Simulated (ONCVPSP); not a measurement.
**Pseudopotential generation for ytterbium (Yb): ONCV, PBE, scalar-relativistic.**

Yb, optimised norm-conserving Vanderbilt (ONCV), made with ONCVPSP 4.0.1 (PBE, scalar-relativistic). Core [Xe], reference 4f14 6s1 (charge +1). Waves: 6s: rc 2.40 bohr, ncon 5, nbas 9, qcut 3.1 1/bohr, 2 projectors, debl 1.6 Ha; p scattering state at 0.17 Ha: rc 2.50 bohr, ncon 5, nbas 10, qcut 3.5 1/bohr, 2 projectors, debl 2 Ha; d scattering state at 0.11 Ha: rc 2.25 bohr, ncon 4, nbas 8, qcut 3.7 1/bohr, 2 projectors, debl 1 Ha; 4f: rc 0.85 bohr, ncon 5, nbas 9, qcut 24.1 1/bohr, 2 projectors, debl 1.7 Ha. Local part: polynomial inside 0.55 bohr (lpopt 5, dvloc0 4 Ha). Core correction: Teter function, fcfact 2.25, rcfact 1.25.

Problem. Is a potential produced?

Solution. No. ONCVPSP 4.0.1 stopped with "optimize: ERROR ps0norm > uunorm, code will stop": the continuity conditions at rc already need more norm inside rc than the all-electron wave has, so norm conservation cannot be met. It happened in the s channel.

Cost: the ONCVPSP run behind this lasted 0.52 s of wall time on one thread (processor not recorded).
